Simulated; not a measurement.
Values are calculated unless marked as measured or tabulated.
Question: These are the eigenvalues of the occupied orbitals of an atom or ion with whole-number occupations (eV). Code: a radial shooting solver on a logarithmic mesh with Libxc functionals. Model: non-relativistic Kohn-Sham, LB94 model potential, spin-polarised, spherical densities, point nucleus.

orbital  eigenvalue
1s down   -111117.9
1s up     -111117.1
2s up     -24031.18
2s down   -24027.94
2p up     -23505.18
2p down   -23505.04
3s up     -9672.664
3s down   -9648.417
3p up     -9449.617
3p down   -9423.375
3d up     -9082.564

Which element is it, and in what charge state? The configuration may be excited. Open shells, if any, are filled with parallel spins first.

Answer: Z = 94, plutonium, charge +73: Pu73+ in [Ar] 3d3. The list shows which subshells hold electrons but not how many an open one holds; the 1s level, -4083.5 hartree, gives Z - s = 90.4 by -(Z - s)^2/2, which with screening narrows Z to a few neighbours, and the depths of the outer levels then fix element, charge and occupations together.

Time and hardware: the run behind this took 0.23 s (wall time) on one thread (processor not recorded).
